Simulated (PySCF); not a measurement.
## [V(CN)6]2-: bond length as a parameter

The complex [V(CN)6]2- (charge -2) contains V(IV), shell d1. The structure is a model geometry with rigid ligands and bond lengths from ionic radii, not a minimum; coordination octahedral, point group Oh, metal–donor distances 1.98 Å.

The d shell alone is too small an active space for [V(CN)6]2- (an active orbital has only 0.61 squared overlap with the free ion's shell): its levels, fitted parameters, g values and moments show what this model gives and aren't sound predictions.

```
13

V     0.000    0.000    0.000
C     0.000    0.000    1.980
N     0.000    0.000    3.145
C     0.000    0.000   -1.980
N     0.000    0.000   -3.145
C     1.980    0.000    0.000
N     3.145    0.000    0.000
C    -1.980    0.000    0.000
N    -3.145    0.000    0.000
C     0.000    1.980    0.000
N     0.000    3.145    0.000
C     0.000   -1.980    0.000
N     0.000   -3.145    0.000
```

Method (PySCF 2.14, density fitting): CASSCF(1,5) with orbitals averaged over all microstates of the shell, strongly contracted NEVPT2 on the averaged canonical orbitals; basis x2c-TZVPall on the metal, x2c-SVPall elsewhere; spin-free X2C; IEF-PCM water; spin-orbit coupling by state interaction with the mean-field operator over all roots.

All metal–ligand distances are scaled together.

| bond length | group | ground | next state (NEVPT2) / cm⁻¹ | orbital energies above the lowest (NEVPT2 fit) / cm⁻¹ | μeff(300 K) / μB |
| --- | --- | --- | --- | --- | --- |
| 1.822 Å | Oh | 2T2g | 2Eg 57935 | 0 0 0 57935 57935 | 1.83 |
| 1.881 Å | Oh | 2T2g | 2Eg 51014 | 0 0 0 51014 51014 | 1.82 |
| 1.940 Å | Oh | 2T2g | 2Eg 45036 | 0 0 0 45036 45036 | 1.80 |
| 1.980 Å | Oh | 2T2g | 2Eg 41547 | 0 0 0 41547 41547 | 1.80 |
| 2.020 Å | Oh | 2T2g | 2Eg 38415 | 0 0 0 38415 38415 | 1.79 |
| 2.079 Å | Oh | 2T2g | 2Eg 34324 | 0 0 0 34324 34324 | 1.79 |
| 2.158 Å | Oh | 2T2g | 2Eg 29838 | 0 0 0 29838 29838 | 1.78 |

(1) With what power of the bond length does 10Dq, as fitted to the states, fall?

At 1.822 Å, 1.881 Å, 1.940 Å, 1.980 Å, 2.020 Å, 2.079 Å, 2.158 Å the ground state is orbitally degenerate, so the regular structure would distort there (Jahn–Teller).

Charge-transfer states lie outside this active space and may come lower than some of these levels. NEVPT2 lifts 2Eg from 36166 to 41547 cm⁻¹; on the d shell alone it tends to overshoot states that fill the eg-type orbitals. NEVPT2 on the d shell alone tends to put d–d bands too high for such charged or covalently bound ions.

Results:

(1) A log–log fit of these points gives 10Dq ∝ R^−3.9; a point-charge model has R^−5 (correlation -1.000).

Time and hardware: 7 timed runs behind this (inputs of 13 atoms) took 24 to 29 s of wall time each (median 27 s), on one thread of Arm Neoverse V1. The hosts were shared with other jobs.
